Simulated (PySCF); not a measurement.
Method: B3LYP-D3(BJ)/def2-TZVP run with PySCF 2.14.0. All species are isolated molecules in the gas phase. One relaxed conformer stands for a flexible species; it need not be the lowest. B3LYP has the VWN-RPA correlation part, as in Gaussian. Delta-SCF ions had no search for a lower state. 

Reference species (SMILES): `NC(N)=B` (N–C–N–H torsion -64°, N–C–N–H torsion -64°) (neutral, multiplicity 1).

```json
{
 "vertical ionisation energy (Delta-SCF)": "7.25 eV",
 "LUMO": "-1.75 eV",
 "HOMO": "-4.85 eV",
 "S1 oscillator strength": "0.002"
}
```

After one change: the vertical ionisation energy (Delta-SCF) increases by 1.69 eV; the LUMO rises by 0.96 eV; the HOMO decreases by 1.73 eV; the S1 oscillator strength hardly moves.

**Question.** Which change was made? The new species is one of these.
A) `[H]/N=C\BN` (N–C–B–N torsion -180°, C–B–N–H torsion 0°)
B) `C=NBN` (C–N–B–N torsion -91°, N–B–N–H torsion -173°)
C) `[H]/N=B/NC` (C–N–B–N torsion 81°)
D) `B=NCN` (B–N–C–N torsion -12°, N–C–N–H torsion -177°)

**Answer.** B, `C=NBN` (C–N–B–N torsion -91°, N–B–N–H torsion -173°)
